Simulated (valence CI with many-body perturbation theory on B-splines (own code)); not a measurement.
Values are calculated unless marked as measured or tabulated.
Hyperfine factors and g values of Ac L

Method: configuration interaction combined with many-body perturbation theory (CI+MBPT): four valence electrons over a frozen Dirac-Fock core [Kr], a basis of 9 s, 9 p, 10 d, 8 f, 5 g, 3 h, 1 i functions for each j, with the one-electron correlation potential Σ1, the two-electron term Σ2, the three-electron term Σ3, Breit, model QED; selected CI, second order for the rest (own B-spline code, finite nucleus).

No measured spectrum was set against this ion. As an estimate, large intervals hold to a few tenths of a per cent, small ones and those within an open d or f shell to about a per cent. The list stops below the first excitations out of the core. Only levels of the ground parity were solved; by the run's estimate the other parity begins above the list, which can be wrong where configurations are misplaced.

A/g_I is the dipole constant over the nuclear g factor μ/I (μ in nuclear magnetons, uniformly magnetised nucleus), B/Q the quadrupole constant per barn. Both hold the static response of the core; the bare values leave it out. Large factors of s and p1/2 electrons are usually good to 5 to 10 %; those of open d and f shells near neutrality can be off by tens of per cent, and small factors of p3/2, d and f electrons come from cancelling terms and can be off by a factor of two or in sign, in half-filled shells by more. B is blank for J = 1/2, where it vanishes, and for nearly pure S terms. Energies count from the lowest level. Levels with J = 0 are left out.

Levels are named by their leading jj configuration (3d3/2^4 stands for four electrons in 3d with j = 3/2), which in mixed levels can hold well under half, so a name can repeat and another be missing. Letters in brackets count levels of one name in rising energy.

```csv
Level,E (cm⁻¹),g,A/g_I (MHz),A/g_I bare,B/Q (MHz/b),B/Q bare
(4d3/2^3 4d5/2) J=1,356230,1.494,-6410,-4420,10100,9730
(4d3/2^3 4d5/2) J=4,408360,1.057,34700,34600,1950,1520
(4d3/2^3 4d5/2) J=2,420270,1.183,23300,23800,37700,36500
(4d3/2^3 4d5/2) J=3,432660,1.102,31200,31400,30100,29100
(4d3/2^2 4d5/2^2) J=2 [a],748200,1.322,5870,7020,19000,18400
(4d3/2^2 4d5/2^2) J=4 [a],763490,1.139,27300,27600,-15300,-15000
(4d3/2^2 4d5/2^2) J=3 [a],768730,1.191,21000,21500,5510,5290
(4d3/2^2 4d5/2^2) J=5,786810,1.083,31100,31100,29100,28000
(4d3/2^2 4d5/2^2) J=6,801720,1.068,33300,33300,37200,35800
(4d3/2^2 4d5/2^2) J=1,805330,1.044,38000,37900,6230,5970
(4d3/2^2 4d5/2^2) J=3 [b],816950,1.052,36300,36200,6330,6110
(4d3/2^2 4d5/2^2) J=4 [b],822740,1.033,35800,35600,-7180,-6790
(4d3/2^2 4d5/2^2) J=2 [b],828150,1.070,32900,32900,17600,17000
(4d3/2^2 4d5/2^2) J=2 [c],879040,0.968,44100,43600,-5980,-5860
(4d3/2^2 4d5/2^2) J=4 [c],898790,1.175,23800,24300,55200,53400
(4d3/2^2 4d5/2^2) J=2 [d],950330,1.094,32400,32500,-22900,-22000
(4d3/2 4d5/2^3) J=4 [a],1156400,1.178,21700,22200,-34400,-33400
(4d3/2 4d5/2^3) J=3 [a],1160300,1.222,15500,16200,4520,4500
(4d3/2 4d5/2^3) J=1 [a],1180700,1.045,29000,28800,13800,13200
(4d3/2 4d5/2^3) J=5,1189300,1.137,26700,26900,-21800,-21100
(4d3/2 4d5/2^3) J=6,1193400,1.085,30600,30600,43900,42600
(4d3/2 4d5/2^3) J=2 [a],1219700,1.058,35100,35000,27200,26100
(4d3/2 4d5/2^3) J=3 [b],1228200,1.086,30900,30900,6390,6400
(4d3/2 4d5/2^3) J=1 [b],1285300,1.391,5610,7110,-24200,-23300
(4d3/2 4d5/2^3) J=3 [c],1287100,1.057,33700,33600,46000,44400
(4d3/2 4d5/2^3) J=4 [b],1291100,1.052,34000,33900,42900,41700
(4d3/2 4d5/2^3) J=2 [b],1303000,1.117,28700,28900,-60300,-58300
```

Problem. Take the isotope of mass number 227, with I = 3/2, μ = 1.1 μN and Q = 1.74 b. What is the hyperfine structure of (4d3/2^3 4d5/2) J=3?

Solution. From the table A = 22900 MHz, B = 52500 MHz. Shifts from the centre of gravity in MHz: F = 3/2: -106000, F = 5/2: -88000, F = 7/2: -26200, F = 9/2: 116000.

Run time: the calculation behind this took 1.9 min on one thread of Arm Neoverse V2. The host was shared with other jobs.
